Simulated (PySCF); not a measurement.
Electric field gradients of WCp(NO)2Me (SMILES [CH3][W-]1234(<-[N]#[O+])(<-[N]#[O+])<-[cH]5[cH]->1[cH]->2[cH-]->3[cH]->45)

Geometry (Å), atoms numbered from 1 in this order:
```xyz
19

W     0.2169    0.3130   -0.5720
C    -0.0032    1.3090    1.5724
C     1.1657    0.5033    1.5966
C     0.7659   -0.8590    1.4644
C    -0.6483   -0.8834    1.3543
C    -1.1304    0.4477    1.4266
H    -0.0323    2.3943    1.6607
H     2.1876    0.8635    1.7076
H     1.4257   -1.7253    1.4505
H    -1.2599   -1.7746    1.2263
H    -2.1738    0.7565    1.3779
N     1.7616    0.2423   -1.5362
O     2.8206    0.2240   -2.0324
N    -0.4446    1.6755   -1.5855
O    -0.8812    2.6246   -2.1110
C    -0.8172   -1.3090   -1.5856
H    -0.4346   -2.2951   -1.2737
H    -0.6802   -1.2276   -2.6737
H    -1.9010   -1.2862   -1.3828
```

Method: field gradients with picture change at PBE0/pcSseg-1 (x2c-TZVPall-2c with s functions decontracted on W), 2c X2C, spin–orbit coupling included (SNSO), isolated molecule, Gaussian nuclear model, PBE0-D3(BJ)/def2-SVP geometry; PySCF 2.14 with density-fitted X2C routines.

Quadrupole moments (barn): 17O -0.02558, 14N 0.02044.

Q: Give Vzz, the asymmetry η and eQq/h.

A: 
| nucleus | atoms | Vzz (au) | η | eQq/h (MHz) |
| --- | --- | --- | --- | --- |
| 17O | O13/O15 | -1.616 | 0.45 | 9.71 |
| 14N | N12/N14 | 0.644 | 0.52 | 3.10 |

Q: What do the heavy atoms' gradients become without picture change?

A: 
| atoms | with picture change | without |
| --- | --- | --- |
| W1 | -1.469 | -1.244 |

Vzz in au. Without picture change the untransformed operator acts on decoupled orbitals, whose amplitude near the nucleus is too large, though p and d parts of opposite sign can make the total fall.

Timing: the PySCF run behind this (19 atoms in its input) took 20 min of wall time on one thread of Arm Neoverse V2, with a peak memory of 2.7 GiB. The host was shared with other jobs.
